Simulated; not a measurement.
Gas-phase electronic energies from the program, PBE0-D4/def2-TZVP geometries. CCSD(T)/CBS adds triple-zeta CCSD(T) − MP2 to the extrapolated MP2 energy (def2 sets, frozen cores). DFT in def2-TZVPP. B3LYP here is the variant with VWN-RPA as its local correlation; programs differ in this. One conformer a species, not always the lowest.

Consider the ligand exchange at the Si–O bond: `CCB(S)O[SiH3]` + `NCF` → `FCN[SiH3]` + `CCB(O)S`.

Q: Is it downhill or uphill in electronic energy at CCSD(T)/CBS, and by how much? (An estimate is asked.)

A: Computed: Uphill: ΔE = +46.5 kJ/mol.

Q: What do these levels give: B2PLYP, PBE0, B3LYP, CCSD/def2-TZVPP, CCSD(T)/def2-TZVPP, HF/def2-QZVPP? (Estimate.)

A: the program gave: B2PLYP 46.7, PBE0 40.6, B3LYP 45.8, CCSD/def2-TZVPP 46.7, CCSD(T)/def2-TZVPP 45.8, HF/def2-QZVPP 55.8 kJ/mol.

Largest T1 diagnostic among the species: 0.012.

The D4 term adds +3.3 kJ/mol with B3LYP and +2.2 kJ/mol with PBE0; it sums over pairs of atoms, weighted by their polarisabilities, and B3LYP, whose exchange is more repulsive, gets the larger term. In def2-TZVPP, CCSD(T) changes the Hartree–Fock value by −9.1 kJ/mol (the triples alone add −0.9 kJ/mol) and MP2 changes it by −9.1 kJ/mol.

Wall times of runs on species here: PBE0-D4/def2-TZVP vibrational analysis (3 runs), 32 s to 3 min each. They ran on 2 to 4 threads of Arm Neoverse V1 or Arm Neoverse V2. Shared hosts; development build.
